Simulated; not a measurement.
The numbers below are computed, except where a source is named.
The lutetium ion Lu4+, 67 electrons, occupied as [Xe] 4f12 6s1 (not the ground configuration). Code: a radial shooting solver on a logarithmic mesh with Libxc functionals. Model: scalar-relativistic Kohn-Sham, exchange-only LDA, spin-polarised, spherical densities, point nucleus; open shells are filled with parallel spins first (spin-orbit coupling, left out, can overturn this in heavy ions).

Radial electron density D(r) = 4 pi r^2 rho(r):

r (bohr)  D(r) (e/bohr)  spin D(r)
0.002314          22.31    0.00223
0.003112          33.02    0.00323
0.004183          47.00    0.00444
0.005624          63.49    0.00565
0.007562          80.08    0.00640
0.01017           92.52    0.00599
0.01367           96.33    0.00383
0.01838           91.15   0.000463
0.02471           85.45   -0.00131
0.03322           93.09    0.00247
0.04466           115.7     0.0108
0.06005           129.3     0.0130
0.08073           113.9    0.00943
0.1085            98.68     0.0551
0.1459            113.0      0.254
0.1962            107.7      0.737
0.2638            66.51       1.69
0.3546            59.67       2.85
0.4768            66.24       3.21
0.6411            42.25       2.56
0.8619            21.39       1.57
1.159             12.84      0.547
1.558             5.740      0.199
2.095             1.714      0.531
2.816            0.5777      0.482
3.786            0.1353      0.133
5.09           0.009702    0.00969
6.844         0.0001386   0.000139

D(r) has 4 maxima, at r = 0.0131, 0.0596, 0.166, 0.444 bohr, and minima at 0.0253, 0.108, 0.315 bohr, inside which lie 1.92, 11.08, 29.69 electrons.

Time and hardware: the run behind this took 0.33 s of wall time on one thread (processor not recorded).
